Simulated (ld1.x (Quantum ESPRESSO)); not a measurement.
**Logarithmic derivatives: At, TM semilocal**

At (Z = 85), norm-conserving Troullier–Martins (semilocal form), made with ld1.x (Quantum ESPRESSO) 7.5 (LDA (PZ), scalar-relativistic). Core [Kr] 4d10 4f14 5s2, reference 5p6 5d10 6s2 6p4.5 (charge +0.5). Waves: 6s (bound): rc 1.35 bohr; 5p (bound): rc 0.85 bohr; 5d (bound): rc 1.10 bohr. Local part: the d channel. Core correction: none.

Occupied shells without a wave of their own: 6p. They enter only through the test configuration that unscreens the potential.

The phase is arctan(r·u′/u) with u = r·R(r), unwrapped; energies in Ry, scanned from -11 to 5 Ry. A pole is an energy at which the radial function vanishes at the test radius. The pseudo phase is shifted by a multiple of π to meet the all-electron one at the reference energy, and phase errors are pseudo minus all-electron; the curves can meet again beyond the range given. Levels narrower than the energy grid can be missing from the lists of poles.

Question: For each channel, where are the poles, and over which energies does the pseudopotential scatter like the atom?

Answer:

| channel | radius (bohr) | reference energy (Ry) | poles, all-electron | poles, pseudo | unbroken range about the reference energy with phases within 0.05 rad | phase error 1 Ry above the reference energy (rad) |
| --- | --- | --- | --- | --- | --- | --- |
| s | 1.49 | -1.75 | none | 0.58 | -9.0 to -1.0 | -0.097 |
| p | 1.49 | -8.91 | -7.89 | -7.90 | below 1.6 | -0.000 |
| d | 1.49 | -3.24 | -0.79 | -0.80 | the whole range | -0.000 |

Phases in the p channel:

```tsv
E (Ry)	all-electron	pseudo
-11.00	1.105	1.104
-10.76	1.047	1.046
-10.52	0.962	0.961
-10.28	0.828	0.826
-10.04	0.596	0.593
-9.80	0.175	0.171
-9.56	-0.426	-0.429
-9.32	-0.907	-0.908
-9.08	-1.178	-1.178
-8.84	-1.331	-1.331
-8.60	-1.427	-1.427
-8.36	-1.491	-1.491
-8.12	-1.537	-1.538
-7.88	-1.573	-1.573
-7.64	-1.601	-1.601
-7.40	-1.624	-1.624
-7.16	-1.643	-1.643
-6.92	-1.660	-1.660
-6.68	-1.674	-1.675
-6.44	-1.687	-1.688
-6.20	-1.700	-1.700
-5.96	-1.711	-1.712
-5.72	-1.721	-1.722
-5.48	-1.731	-1.732
-5.24	-1.740	-1.742
-5.00	-1.750	-1.751
-4.76	-1.759	-1.760
-4.52	-1.767	-1.769
-4.28	-1.776	-1.778
-4.04	-1.785	-1.787
-3.80	-1.794	-1.797
-3.56	-1.803	-1.806
-3.32	-1.812	-1.815
-3.08	-1.822	-1.825
-2.84	-1.832	-1.836
-2.60	-1.842	-1.846
-2.36	-1.853	-1.857
-2.12	-1.864	-1.869
-1.88	-1.876	-1.882
-1.64	-1.888	-1.895
-1.40	-1.901	-1.909
-1.16	-1.916	-1.925
-0.92	-1.931	-1.941
-0.68	-1.947	-1.959
-0.44	-1.965	-1.978
-0.20	-1.985	-2.000
0.04	-2.006	-2.024
0.28	-2.030	-2.050
0.52	-2.056	-2.080
0.76	-2.085	-2.113
1.00	-2.118	-2.151
1.24	-2.155	-2.194
1.48	-2.197	-2.243
1.72	-2.245	-2.301
1.96	-2.300	-2.368
2.20	-2.364	-2.446
2.44	-2.438	-2.538
2.68	-2.525	-2.646
2.92	-2.625	-2.770
3.16	-2.740	-2.910
3.40	-2.870	-3.064
3.64	-3.013	-3.226
3.88	-3.165	-3.387
4.12	-3.319	-3.540
4.36	-3.468	-3.680
4.60	-3.607	-3.803
4.84	-3.732	-3.909
```

Time and hardware: the run behind this needed 1.7 s (wall time) on one thread (processor not recorded).
